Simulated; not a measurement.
Charge is removed step by step from the 6p (averaged over the sub-levels emptied) level of Md, starting from [Rn] 5f13 7s2. Method: Dirac Kohn-Sham, LDA (Slater exchange, Perdew-Wang correlation), spin-unpolarised, spherical densities, finite nucleus; open shells are shared between the two j in proportion to 2j + 1; Fermi nuclear charge, rms radius 5.89 fm (estimated from 0.836 A^(1/3) + 0.57 fm); computed with a radial shooting solver on a logarithmic mesh with Libxc functionals.

removed (e)  E - E(0) (eV)  eigenvalue (eV)  E minus straight line (eV)
0                    0.000          -27.380                       0.000
0.125                3.501          -28.640                      -0.581
0.25                 7.161          -29.930                      -1.002
0.375               10.985          -31.248                      -1.261
0.5                 14.974          -32.591                      -1.353
0.625               19.133          -33.958                      -1.276
0.75                23.465          -35.347                      -1.026
0.875               27.971          -36.756                      -0.602
1                   32.654          -38.185                       0.000

Removing the whole electron costs 32.654 eV by Delta-SCF, against 27.380 eV from minus the eigenvalue at the starting occupation. Slater's transition state (half an electron removed) gives 32.591 eV. Integrating minus the eigenvalue over the occupation (Janak's theorem) gives 32.654 eV. The mean slope of the eigenvalue, de/dn, is 10.8 eV per electron.

Run times: 9 timed runs behind this took 0.19 to 0.2 s of wall time each (median 0.19 s), on one thread of Arm Neoverse V2. The hosts were shared, so the times are rough.
